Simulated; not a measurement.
The uranium ion U6+, configuration [Rn].

Method: non-relativistic Kohn-Sham, PBE, spin-polarised, spherical densities, point nucleus; relativity is left out, which matters for an element this heavy; computed with a radial shooting solver on a logarithmic mesh with Libxc functionals.

Energy parts (hartree):
total: -25661.0433
kinetic: 25656.0364
electron-nucleus: -60626.7560
Hartree: 9741.8415
exchange-correlation: -432.1652

Orbitals (lengths in bohr, moments of r in powers of bohr; r(max) is where P^2 peaks; r(90%) holds 90 % of the orbital's charge):
| orbital | occ. | eigenvalue (hartree) | <r> | r(90%) | <r^2> | r(max) |
|---|---|---|---|---|---|---|
| 1s | 2 | -3694.417 | 0.01644 | 0.0292 | 0.0003609 | 0.01091 |
| 2s | 2 | -642.9751 | 0.06880 | 0.105 | 0.005543 | 0.05905 |
| 2p | 6 | -622.1335 | 0.05801 | 0.0935 | 0.004070 | 0.04570 |
| 3s | 2 | -164.1200 | 0.1713 | 0.249 | 0.03341 | 0.1596 |
| 3p | 6 | -153.9362 | 0.1625 | 0.241 | 0.03048 | 0.1496 |
| 3d | 10 | -134.9140 | 0.1408 | 0.217 | 0.02306 | 0.1166 |
| 4s | 2 | -43.48104 | 0.3656 | 0.520 | 0.1503 | 0.3482 |
| 4p | 6 | -38.78536 | 0.3651 | 0.525 | 0.1509 | 0.3449 |
| 4d | 10 | -30.03518 | 0.3613 | 0.533 | 0.1499 | 0.3324 |
| 4f | 14 | -17.92789 | 0.3483 | 0.538 | 0.1416 | 0.2823 |
| 5s | 2 | -11.65762 | 0.7517 | 1.06 | 0.6300 | 0.7159 |
| 5p | 6 | -9.83220 | 0.7824 | 1.11 | 0.6851 | 0.7375 |
| 5d | 10 | -6.63295 | 0.8634 | 1.25 | 0.8426 | 0.7909 |
| 6s | 2 | -3.67545 | 1.556 | 2.17 | 2.681 | 1.475 |
| 6p | 6 | -3.08618 | 1.682 | 2.36 | 3.139 | 1.581 |

The highest occupied level is 6p at -83.979 eV. The electron density at the nucleus is 5.621e+05 e/bohr^3.

The calculation behind this took 0.26 s of wall time on one thread (processor not recorded).
